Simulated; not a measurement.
Species: Np LXXXV. Configuration: [He] 2s2 2p5 (the NIST ground configuration).

Calculated with a radial shooting solver on a logarithmic mesh with Libxc functionals: scalar-relativistic Kohn-Sham, LDA (Slater exchange, VWN5 correlation), spin-polarised, spherical densities, finite nucleus; open shells are filled with parallel spins first (spin-orbit coupling, left out, can overturn this in heavy ions); Fermi nuclear charge, rms radius 5.7436 fm.

Energy parts (eV):
total: -477549.75
kinetic: 601955.90
electron-nucleus: -1099804.52
Hartree: 24532.22
exchange-correlation: -4233.34

Orbitals (lengths in bohr, moments of r in powers of bohr):
orbital  occ.  eigenvalue (eV)  <1/r>
1s up       1        -128255.7  125.0
1s down     1        -128233.2  125.0
2s up       1        -30981.10  30.02
2s down     1        -30949.05  30.00
2p up       3        -27214.36  24.96
2p down     2        -27178.21  24.95
3s up       0        -12845.68  12.12
3s down     0        -12836.21  12.11
3p up       0        -11752.06  10.68
3p down     0        -11741.98  10.67

The highest occupied level is 2p down at -27178 eV. The spin density at the nucleus is -404.8 e/bohr^3 (1s -876.9, 2s 472.1). Spin moment in Bohr magnetons: 1. For comparison, the ionisation energy in NIST's Atomic Spectra Database is 26300 eV (theoretical). In exact Kohn-Sham theory the highest level is minus the ionisation energy; the functional's error, spin-orbit coupling or QED terms that a run lacks, the filling of open shells and the uncertainty of a tabulated value can all part the two. Summed over all electrons, <r^2> = 0.02402 bohr^2, which gives a Langevin (diamagnetic) susceptibility term of -0.019 x 10^-6 cm^3/mol.

Cost: the run behind this took 0.09 s of wall time on one thread (processor not recorded).
